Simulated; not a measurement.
Program: an electronic-structure code.

Input file:

```yaml
crystal:
  periodic: [false, false, false]
  atoms:
    - { symbol: B, position_ang: [0.003145, -0.066152, -0.058455] }
    - { symbol: F, position_ang: [0.000379, -0.226106, 1.281757] }
    - { symbol: C, position_ang: [1.393694, 0.106116, -0.774457] }
    - { symbol: H, position_ang: [1.689045, -0.892116, -1.174088] }
    - { symbol: H, position_ang: [1.341623, 0.778665, -1.654727] }
    - { symbol: H, position_ang: [2.203599, 0.43848, -0.095362] }
    - { symbol: C, position_ang: [-1.389109, -0.068166, -0.792636] }
    - { symbol: H, position_ang: [-2.160741, -0.657054, -0.257616] }
    - { symbol: H, position_ang: [-1.752799, 0.985578, -0.8174] }
    - { symbol: H, position_ang: [-1.328837, -0.399346, -1.848516] }
basis:
  gaussian: { orbitals: def2-SVP }
hamiltonian:
  xc: pbe
  dispersion: d4
md:
  timestep: 1.0
  n_steps: 25
  ensemble: nve
  temperature: 1500.0
  initial_velocities: maxwell_boltzmann
  seed: 841947
  friction: 0.01
```

Command:

```bash
$ dft run input.yaml --threads 1 --pin off --max-ram 2048MiB --backend cpu --events-out ev --progress --plain --runs-dir out
```

Question: Does this input run?

Answer: The input was rejected before any iteration.

```
Error: invalid value for `md.friction`: only applies to ensemble: nvt_langevin or npt_langevin — drop it or switch ensemble
```

The PBE-D4/def2-SVP dynamics run behind this (10 atoms in its input) lasted 0.03 s of wall time on one thread of Intel Xeon 6975P-C (Granite Rapids). The host was shared, so the time is rough. The program was a development build.
